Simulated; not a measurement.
The numbers below are computed, except where a source is named.
Ne2+, configuration [He] 2s2 2p4.

Level of theory: scalar-relativistic Kohn-Sham, BLYP, spin-polarised, spherical densities, point nucleus; open shells are filled with parallel spins first (a radial shooting solver on a logarithmic mesh with Libxc functionals).

Energy parts (hartree):
total: -126.79131
kinetic: 126.84033
electron-nucleus: -293.58294
Hartree: 51.28624
exchange-correlation: -11.33494

Orbitals (lengths in bohr, moments of r in powers of bohr; <r^-3> diverges for s and p1/2):
orbital  occ.  eigenvalue (hartree)    <r^2>  <r^-3>
1s up       1             -32.44646  0.03370       -
1s down     1             -32.37285  0.03354       -
2s up       1              -2.93547   0.8126       -
2s down     1              -2.76634   0.8441       -
2p up       3              -2.08835   0.8119   14.94
2p down     1              -1.91258   0.8719   14.27

The highest occupied level is 2p down at -52.044 eV. Spin moment in Bohr magnetons: 2. The density falls to 0.001 e/bohr^3 at r = 2.38 bohr. Summed over all electrons, <r^2> = 5.031 bohr^2, which gives a Langevin (diamagnetic) susceptibility term of -3.98 x 10^-6 cm^3/mol.

Cost: the calculation behind this took 0.13 s of wall time on one thread (processor not recorded).
